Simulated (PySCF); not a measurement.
Isomers of C4H5N3S.

All values: PBE0/pcSseg-1 (PySCF) at GFN2-xTB geometries, gas phase, one conformer each.

(1) Rank by HOMO–LUMO gap, lowest first.
A. `[CH3:1][S:2][c:3]1[cH:4][n:5][n:6][cH:7][n:8]1` with C1–S2–C3–C4 180°
B. `[CH3:1][S:2][c:3]1[cH:4][n:5][n:6][n:7][cH:8]1` with C1–S2–C3–C4 0°
C. `[CH2:1]1[CH2:2][CH:3]1[c:4]1[n:5][n:6][s:7][n:8]1` with C2–C3–C4–N5 34°

(2) Rank by HOMO energy, lowest first.
A. `[CH2:1]1[CH2:2][CH:3]1[c:4]1[n:5][n:6][s:7][n:8]1` with C2–C3–C4–N5 34°
B. `[CH3:1][S:2][c:3]1[cH:4][n:5][cH:6][n:7][n:8]1` with C1–S2–C3–C4 180°
C. `[CH3:1][S:2][c:3]1[cH:4][n:5][n:6][n:7][cH:8]1` with C1–S2–C3–C4 0°

Results:

(1) A (5.01 eV), B (5.36 eV), C (5.88 eV).

(2) A (-7.88 eV), C (-7.13 eV), B (-6.98 eV).

All values together:

```tsv
SMILES	μ (D)	HOMO (eV)	LUMO (eV)	lowest IAO charge (e)	highest IAO charge (e)	lowest Hirshfeld charge (e)	highest Hirshfeld charge (e)
CSc1ccnnn1	3.77	-7.08	-1.84	-0.498 (C)	+0.199 (S)	-0.117 (N)	+0.070 (H)
CSc1cnncn1	3.80	-6.92	-1.91	-0.498 (C)	+0.203 (S)	-0.144 (N)	+0.077 (C)
C1CC1c1nnsn1	1.64	-7.88	-2.00	-0.478 (N)	+0.653 (S)	-0.200 (N)	+0.251 (S)
CSc1cncnn1	1.75	-6.98	-2.05	-0.496 (C)	+0.191 (S)	-0.143 (N)	+0.065 (C/H)
CSc1cnnnc1	6.04	-7.13	-1.77	-0.508 (C)	+0.207 (S)	-0.106 (C)	+0.065 (H)
```

Conformers: `[CH3:1][S:2][c:3]1[cH:4][cH:5][n:6][n:7][n:8]1` with C1–S2–C3–C4 180°; `[CH3:1][S:2][c:3]1[cH:4][n:5][n:6][cH:7][n:8]1` with C1–S2–C3–C4 180°; `[CH2:1]1[CH2:2][CH:3]1[c:4]1[n:5][n:6][s:7][n:8]1` with C2–C3–C4–N5 34°; `[CH3:1][S:2][c:3]1[cH:4][n:5][cH:6][n:7][n:8]1` with C1–S2–C3–C4 180°; `[CH3:1][S:2][c:3]1[cH:4][n:5][n:6][n:7][cH:8]1` with C1–S2–C3–C4 0°.

Timing: 5 timed runs behind this (PBE0/pcSseg-1 NMR shielding; inputs of 13 atoms) needed 22 to 53 s of wall time each (median 32 s), on one thread of Arm Neoverse V1 or Intel Xeon Platinum 8488C (where recorded). Some hosts were shared with other jobs, which can slow a run.
